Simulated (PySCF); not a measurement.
An unknown shows these calculated signals:

$^{1}$H NMR (400 MHz, computed): δ 9.82 (s, 1H), 8.06 (dd, J = 9.6, 5.1 Hz, 2H), 7.31 (dd, J = 9.6, 8.7 Hz, 2H).

$^{13}$C{$^{1}$H} NMR (computed): δ 191.7 (CH), 174.4 (C, d, J = 327.2 Hz), 138.7 (CH, d, J = 7.3 Hz), 135.9 (C), 121.1 (CH, d, J = 19.8 Hz).

PySCF calculation with coordinates at the PBE0-D3(BJ)/def2-SVP level, NMR shieldings at PBE0/pcSseg-1/GIAO and J: B3LYP/pcJ-1 (spin–dipole term only in couplings to heteroatoms); relativity neglected, isolated molecule, fast rotation and ring inversion assumed for equivalent nuclei, one computed conformer.

Shifts are taken against calculated references (same method and geometry level): $^{1}$H and $^{13}$C against TMS.

Which of these does the molecule contain: an aldehyde, a methoxy group, a benzene ring, a (CH3)2CH unit, a vinyl group CH=CH2?

Answers


- An aldehyde: yes (δC 191.7; δH 9.82 (s)).
- A methoxy group: no.
- A benzene ring: yes.
- A (CH3)2CH unit: no.
- A vinyl group CH=CH2: no.

The data belong to 4-fluorobenzaldehyde (O=Cc1ccc(F)cc1, C₇H₅FO); they needn't prove each group on their own.

Carbon signals by region: 2 in the far downfield region (above 160 ppm), 3 in the sp2 and nitrile region (100–160 ppm). Above 160 ppm: 191.7, aldehyde carbonyl carbon, 174.4, aromatic carbon bearing fluorine.

C–F couplings over four or more bonds (about 3 Hz to the para carbon of a fluoroarene) are left out. Common functionals overestimate the size of one-bond C–F couplings by tens of Hz; these are unscaled. Splittings below 1 Hz are ignored in the labels, and close J values are merged. Couplings among chemically equivalent protons are left out too, so labels in AA′BB′ or AA′XX′ sets are apparent multiplicities. Unscaled 3J(H,H) at this level run about 10 % above measured values. Shifts are as computed. Against solution values, carbons near 30 ppm lie about +2 ppm off and those near 130 ppm about +5 ppm. Of 1211 compounds with measured shifts, 218 miss one by over three times the rms of a fit or turn the order of signals round; such compounds aren't used in these exercises.

Wall times with 14 atoms in the input: PBE0/pcSseg-1 NMR shielding, 20 s; B3LYP/pcJ-1 indirect spin-spin coupling, 48 s. They ran on one thread (processor not recorded). Each time covers all that its run computed.
